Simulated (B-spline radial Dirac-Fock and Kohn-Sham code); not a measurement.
**Magnetic form factor of the 4f shell of Rn³³⁺**

System: radon as Rn³³⁺, configuration [Kr] 4d10 4f7.

Method: relativistic Hartree-Fock (Dirac-Fock) wave functions, averaged over the configuration. Computed with a B-spline atomic structure program. ⟨j_K⟩ is the integral of the 4f radial density with the spherical Bessel function j_K(4πsr), s = sin θ/λ.

Hund's rules give S = 7/2, L = 0, J = 7/2 for 4f7, so g = 2.000, and the dipole approximation is F = ⟨j0⟩ + C₂⟨j2⟩ with C₂ = (2 − g)/g = 0.000.

```csv
s (Å⁻¹),⟨j0⟩,⟨j2⟩,⟨j4⟩,⟨j6⟩,F (dipole)
0,1.0000,0.0000,0.0000,0.0000,1.0000
0.06,0.9962,0.0015,0.0000,0.0000,0.9962
0.07,0.9948,0.0021,0.0000,0.0000,0.9948
0.09,0.9914,0.0034,0.0000,0.0000,0.9914
0.11,0.9872,0.0051,0.0000,0.0000,0.9872
0.14,0.9794,0.0082,0.0000,0.0000,0.9794
0.18,0.9661,0.0135,0.0001,0.0000,0.9661
0.22,0.9498,0.0199,0.0002,0.0000,0.9498
0.28,0.9199,0.0315,0.0004,0.0000,0.9199
0.35,0.8776,0.0476,0.0010,0.0000,0.8776
0.44,0.8133,0.0715,0.0023,0.0000,0.8133
0.55,0.7236,0.1032,0.0052,0.0002,0.7236
0.69,0.5997,0.1435,0.0115,0.0006,0.5997
0.86,0.4488,0.1857,0.0234,0.0019,0.4488
1.08,0.2748,0.2200,0.0445,0.0055,0.2748
1.35,0.1167,0.2266,0.0736,0.0141,0.1167
```

Radial moments of the shell: ⟨r²⟩ = 0.1444, ⟨r⁴⟩ = 0.03405, ⟨r⁶⟩ = 0.01196 in powers of bohr.
